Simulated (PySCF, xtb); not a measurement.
B(Me)2(OMe) (C3H9BO), SMILES COB(C)C.

xtb with GFN2-xTB at its own geometry gives an orbital gap of 5.88 eV and a dipole moment of 1.48 D.

Coordinates come from a PBE0-D3(BJ)/def2-SVP optimisation. The values are those of a single conformer.

Q: What does ωB97X/def2-TZVP run with PySCF give? (An estimate is asked for; the answer gives what the named calculation found.)

A: gap 13.24 eV (levels -10.53 and 2.71 eV), dipole 1.33 D.
